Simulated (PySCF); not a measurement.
Isomers of C3H4O. All species are isolated molecules in the gas phase. One relaxed conformer stands for each flexible species; it need not be the lowest. Strings in code marks are SMILES. All members: neutral, multiplicity 1. Level: B3LYP-D3(BJ)/def2-TZVP // M06-2X/def2-TZVP (PySCF), beside PBE-D3(BJ)/def2-TZVP // M06-2X/def2-TZVP (PySCF) at the same geometries. B3LYP has the VWN-RPA correlation part, as in Gaussian. 

```
species                           HOMO–LUMO gap, PBE (eV)  HOMO–LUMO gap, B3LYP-D3(BJ) (eV)
--------------------------------  -----------------------  --------------------------------
`CC1=CO1`                                            3.05                              5.08
`C=C=CO` (C–C–O–H torsion 0°)                        4.08                              5.88
`CC#CO`                                              5.11                              6.70
`OC1=CC1` (H–O–C–C torsion 180°)                     5.29                          withheld
`C=C1CO1`                                            5.52                              7.30
`C#COC`                                              5.99                              7.70
```

Q: Fit y = a + b·x, y being the HOMO–LUMO gap at the first level, to the 5 complete rows by least squares, with x = the PBE value in eV. Give a, b and the rms residual, and predict the withheld value.

A: Means of the 5 rows: x̄ = 4.75, ȳ = 6.532 eV. Σ(x − x̄)² = 5.599 and Σ(x − x̄)(y − ȳ) = 5.0054, so b = 0.894 and a = ȳ − b·x̄ = 2.285 eV. The rms residual is 0.090 eV. At x = 5.29 the line gives 7.01 eV. The run for `OC1=CC1` (H–O–C–C torsion 180°) gave 6.78 eV, so the line is off by 0.23 eV, more than twice the rms residual.

Codes: PySCF.
